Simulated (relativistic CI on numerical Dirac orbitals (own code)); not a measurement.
## Radial parameters of Ds⁷³⁺

Computed by Dirac-Coulomb-Breit CI, separate exchange-only KLI orbitals for each configuration, QED by a radiative potential, unscaled Slater integrals (own radial code, finite nucleus).

Slater integrals F^k, G^k are unscaled and averaged over j, outside the closed core [Ar] 3d10; ζ comes from projecting the Hamiltonian with its Breit term on Σ l·s of the shell.

- 4s²4p⁶4d: ζ(4d) = 482670 cm⁻¹; <r>(4d) = 0.2366, <r^2>(4d) = 0.06423 (bohr units).
- 4s²4p⁶4f: ζ(4f) = 109320 cm⁻¹; <r>(4f) = 0.215, <r^2>(4f) = 0.05193 (bohr units).
- 4s²4p⁵4d²: ζ(4p) = 4.4607e+06, F^2(4d,4d) = 417590, F^4(4d,4d) = 284500, F^2(4p,4d) = 415740, G^1(4p,4d) = 505620, G^3(4p,4d) = 324390, ζ(4d) = 481890 cm⁻¹; <r>(4p) = 0.2348, <r^2>(4p) = 0.06301, <r>(4d) = 0.2366, <r^2>(4d) = 0.06423 (bohr units).

Question: Give the Racah parameters of the d shell in 4s²4p⁵4d².

Answer: B = F²/49 − 5F⁴/441 = 5297 cm⁻¹ and C = 35F⁴/441 = 22580 cm⁻¹.

Averages of the first 10 configurations, taken without configuration mixing, which lowers the lowest level and can move excited configurations by several eV; other configurations of the list can lie among them:

```csv
Configuration,Parity,States,Average energy above the lowest level (eV)
4s²4p⁶4d,even,10,92.1
4s²4p⁶4f,odd,14,529.2
4s²4p⁵4d²,odd,270,763.5
4s²4p⁵4d4f,even,840,1196.4
4s4p⁶4d²,even,90,1550.7
4s4p⁶4d4f,odd,280,1983.6
4s²4p⁶5s,even,2,1549.7
4s²4p⁶5p,odd,6,1906.3
4p⁶4d³,even,120,3017.9
4p⁵4d⁴,odd,1260,3684.5
```

Run time: the run behind this took 2.5 s of wall time on one thread of Arm Neoverse N1. The host was shared with other jobs, which can slow a run.
